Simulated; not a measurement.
All-electron atom: Cf XXXVI in [Kr] 4d10 4f14 5s2 5p1. Calculated with a radial shooting solver on a logarithmic mesh with Libxc functionals: scalar-relativistic Kohn-Sham, PBEsol, spin-polarised, spherical densities, finite nucleus; open shells are filled with parallel spins first (spin-orbit coupling, left out, can overturn this in heavy ions); Fermi nuclear charge, rms radius 5.84 fm (estimated from 0.836 A^(1/3) + 0.57 fm).

Radial electron density D(r) = 4 pi r^2 rho(r):

| r (bohr) | D(r) (e/bohr) | spin D(r) |
|---|---|---|
| 0.001452 | 47.78 | -0.0000437 |
| 0.001875 | 62.86 | 0.000161 |
| 0.002442 | 81.21 | 0.000722 |
| 0.003154 | 100.7 | 0.00202 |
| 0.004107 | 120.4 | 0.00503 |
| 0.005305 | 135.9 | 0.0112 |
| 0.006853 | 144.0 | 0.0236 |
| 0.008923 | 142.5 | 0.0478 |
| 0.01153 | 133.4 | 0.0882 |
| 0.01501 | 125.6 | 0.151 |
| 0.01939 | 132.0 | 0.222 |
| 0.02525 | 158.4 | 0.270 |
| 0.03261 | 188.0 | 0.234 |
| 0.04246 | 192.9 | 0.0950 |
| 0.05485 | 168.1 | -0.00475 |
| 0.07085 | 153.8 | 0.154 |
| 0.09226 | 177.5 | 0.470 |
| 0.1192 | 185.7 | 0.345 |
| 0.1552 | 141.6 | -0.0208 |
| 0.2005 | 118.7 | 0.509 |
| 0.261 | 134.5 | 0.913 |
| 0.3372 | 109.2 | 0.0491 |
| 0.4391 | 51.96 | 0.900 |
| 0.5672 | 18.69 | 2.61 |
| 0.7326 | 5.084 | 1.67 |
| 0.954 | 0.6073 | 0.297 |
| 1.232 | 0.02303 | 0.0144 |
| 1.605 | 0.0001521 | 0.000115 |

D(r) has 4 maxima, at r = 0.00748, 0.0386, 0.110, 0.267 bohr, and minima at 0.0156, 0.0686, 0.194 bohr, inside which lie 1.82, 10.77, 30.49 electrons.

Timing: the calculation behind this took 0.23 s (wall time) on one thread (processor not recorded).
